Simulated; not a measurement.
Results of a calculation; reference values are marked as such.
All-electron atom: Au in [Xe] 4f14 5d9.75 6s1 7s0.25 (fractional occupations, a model configuration). Code: a radial shooting solver on a logarithmic mesh with Libxc functionals. Model: Dirac Kohn-Sham, BLYP, spin-unpolarised, spherical densities, finite nucleus; open shells fill j = l - 1/2 first; Fermi nuclear charge, rms radius 5.4371 fm.

Normalised radial functions P(r) = r R(r) (large component), r in bohr:

r           4f7/2    5p1/2    5d3/2
0.0006361  0.0000   0.0060   0.0000
0.0007585  0.0000   0.0071   0.0000
0.0008972  0.0000   0.0084   0.0000
0.00107    0.0000   0.0101   0.0000
0.001276   0.0000   0.0121   0.0000
0.001521   0.0000   0.0146   0.0000
0.0018     0.0000   0.0176   0.0001
0.002146   0.0000   0.0214   0.0001
0.002559   0.0000   0.0261   0.0002
0.003051   0.0000   0.0320   0.0002
0.003609   0.0000   0.0390   0.0004
0.004304   0.0000   0.0482   0.0006
0.005132   0.0000   0.0596   0.0009
0.00612    0.0000   0.0737   0.0013
0.007239   0.0000   0.0901   0.0020
0.008633   0.0001   0.1108   0.0031
0.01029    0.0001   0.1355   0.0048
0.01227    0.0003   0.1640   0.0073
0.01452    0.0005   0.1945   0.0110
0.01731    0.0009   0.2283   0.0166
0.02065    0.0017   0.2614   0.0250
0.02462    0.0032   0.2895   0.0370
0.02912    0.0058   0.3059   0.0530
0.03473    0.0105   0.3043   0.0757
0.04141    0.0189   0.2743   0.1055
0.04938    0.0330   0.2077   0.1424
0.05841    0.0553   0.1061   0.1830
0.06965    0.0923  -0.0359   0.2270
0.08306    0.1498  -0.1967   0.2649
0.09904    0.2348  -0.3429   0.2849
0.1172     0.3483  -0.4265   0.2741
0.1397     0.5047  -0.4104   0.2185
0.1666     0.6973  -0.2612   0.1109
0.1986     0.9139   0.0062  -0.0412
0.235      1.1209   0.3073  -0.2037
0.2802     1.3058   0.5607  -0.3499
0.3341     1.4225   0.6340  -0.4220
0.3984     1.4431   0.4605  -0.3810
0.4713     1.3661   0.0882  -0.2276
0.562      1.1985  -0.4073   0.0274
0.6702     0.9725  -0.8563   0.3248
0.7991     0.7267  -1.1269   0.5987
0.9453     0.5065  -1.1672   0.7863
1.127      0.3157  -1.0123   0.8759
1.344      0.1769  -0.7473   0.8583
1.603      0.0884  -0.4732   0.7607
1.896      0.0404  -0.2647   0.6263
2.261      0.0154  -0.1226   0.4739
2.696      0.0050  -0.0473   0.3327
3.215      0.0013  -0.0148   0.2158
3.803      0.0003  -0.0039   0.1317
4.535      0.0000  -0.0007   0.0711
5.407      0.0000  -0.0001   0.0341
6.448      0.0000  0.0000   0.0142
7.628      0.0000  0.0000   0.0053
9.096      0.0000  0.0000   0.0016
10.85      0.0000  0.0000   0.0004
12.93      0.0000  0.0000   0.0001
15.3       0.0000  0.0000   0.0000
18.24      0.0000  0.0000   0.0000
21.75      0.0000  0.0000   0.0000
25.94      0.0000   0.0000   0.0000
30.69      0.0000   0.0000   0.0000
36.59      0.0000   0.0000   0.0000

4f7/2: eigenvalue -81.125 eV, 0 radial nodes, <r> = 0.502 bohr, 90 % of the charge inside 0.807 bohr. 5p1/2: eigenvalue -73.767 eV, 3 radial nodes at r = 0.0668, 0.198, 0.487 bohr, <r> = 1.00 bohr, 90 % of the charge inside 1.45 bohr. 5d3/2: eigenvalue -9.541 eV, 2 radial nodes at r = 0.190, 0.553 bohr, <r> = 1.55 bohr, 90 % of the charge inside 2.45 bohr.

Timing: the calculation behind this took 0.16 s of wall time on one thread (processor not recorded).
